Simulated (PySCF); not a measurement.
A GIAO shielding run with PySCF 2.14 (density fitting, non-relativistic, gas phase) on `InChI=1S/C7H9N3/c8-2-5-1-6(3-9)7(5)4-10/h5-7H,1,4,10H2/t5-,6-/m0/s1`:

```
{"job": {"kind": "nmr", "xc": "PBE0", "basis": "pcSseg-1"}, "charge": 0, "multiplicity": 1}
N      0.303173     3.346755    -0.639631
C      0.105699     2.225024    -0.746246
C     -0.140773     0.814793    -0.815058
C     -1.615065     0.369544    -0.914538
C     -1.377443    -0.638140     0.233177
C     -1.256385    -1.989511    -0.238855
N     -1.170419    -3.055824    -0.642531
C     -0.021778     0.054160     0.531590
C      1.225943    -0.812513     0.715147
N      2.444981    -0.055889     0.903642
H      0.481920     0.369574    -1.596260
H     -2.314074     1.157160    -0.639361
H     -1.911572    -0.060857    -1.868973
H     -2.104129    -0.614757     1.048228
H     -0.118705     0.739203     1.379527
H      1.087625    -1.456853     1.589038
H      1.362440    -1.459550    -0.157049
H      2.391191     0.519934     1.736997
H      2.617566     0.556999     0.113694
```

Hardware: 1 thread of an x86-64 server CPU, shared host. The job also computes population analyses, field gradients.

(1) How large is the calculation?

(2) How long does it take?

## Answers

(1) 72 electrons, 215 basis functions and 1095 auxiliary functions.

(2) 42 s of wall time, with 14 SCF cycles and 5 response iterations. Times on a shared host scatter by some tens of per cent.
